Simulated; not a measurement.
The cobalt ion Co4+, 23 electrons, occupied as [Ar] 3d5. Method: non-relativistic Kohn-Sham, PBEsol, spin-polarised, spherical densities, point nucleus; open shells are filled with parallel spins first; computed with a radial shooting solver on a logarithmic mesh with Libxc functionals.

Radial electron density D(r) = 4 pi r^2 rho(r):

| r (bohr) | D(r) (e/bohr) | spin D(r) |
|---|---|---|
| 0.004593 | 2.762 | -0.000277 |
| 0.005221 | 3.450 | -0.000345 |
| 0.005934 | 4.288 | -0.000429 |
| 0.006798 | 5.372 | -0.000538 |
| 0.007726 | 6.601 | -0.000660 |
| 0.008781 | 8.055 | -0.000805 |
| 0.009981 | 9.755 | -0.000974 |
| 0.01134 | 11.71 | -0.00117 |
| 0.01289 | 13.92 | -0.00139 |
| 0.01477 | 16.52 | -0.00165 |
| 0.01679 | 19.15 | -0.00191 |
| 0.01908 | 21.89 | -0.00218 |
| 0.02169 | 24.62 | -0.00245 |
| 0.02465 | 27.19 | -0.00271 |
| 0.02801 | 29.42 | -0.00295 |
| 0.03184 | 31.14 | -0.00315 |
| 0.03648 | 32.21 | -0.00329 |
| 0.04146 | 32.39 | -0.00334 |
| 0.04712 | 31.77 | -0.00324 |
| 0.05355 | 30.45 | -0.00288 |
| 0.06086 | 28.73 | -0.00198 |
| 0.06917 | 27.03 | 0.0000618 |
| 0.07925 | 25.78 | 0.00481 |
| 0.09007 | 25.61 | 0.0140 |
| 0.1024 | 26.67 | 0.0318 |
| 0.1164 | 28.90 | 0.0643 |
| 0.1322 | 31.82 | 0.121 |
| 0.1503 | 34.62 | 0.216 |
| 0.1722 | 36.38 | 0.378 |
| 0.1957 | 36.04 | 0.610 |
| 0.2224 | 33.42 | 0.943 |
| 0.2528 | 28.90 | 1.39 |
| 0.2873 | 23.49 | 1.97 |
| 0.3266 | 18.56 | 2.67 |
| 0.3741 | 15.16 | 3.50 |
| 0.4252 | 14.25 | 4.30 |
| 0.4833 | 15.15 | 5.01 |
| 0.5493 | 16.79 | 5.52 |
| 0.6243 | 17.91 | 5.72 |
| 0.7096 | 17.63 | 5.56 |
| 0.8064 | 15.76 | 5.07 |
| 0.9239 | 12.51 | 4.27 |
| 1.05 | 9.068 | 3.38 |
| 1.193 | 5.933 | 2.48 |
| 1.356 | 3.505 | 1.67 |
| 1.542 | 1.868 | 1.03 |
| 1.752 | 0.8978 | 0.567 |
| 2.007 | 0.3667 | 0.265 |
| 2.282 | 0.1402 | 0.113 |
| 2.593 | 0.04697 | 0.0412 |
| 2.947 | 0.01340 | 0.0124 |
| 3.35 | 0.003147 | 0.00303 |
| 3.807 | 0.0005868 | 0.000576 |

D(r) has 3 maxima, at r = 0.0402, 0.181, 0.650 bohr, and minima at 0.0859, 0.422 bohr, inside which lie 2.11, 10.73 electrons.

Timing: the run behind this took 0.14 s of wall time on one thread (processor not recorded).
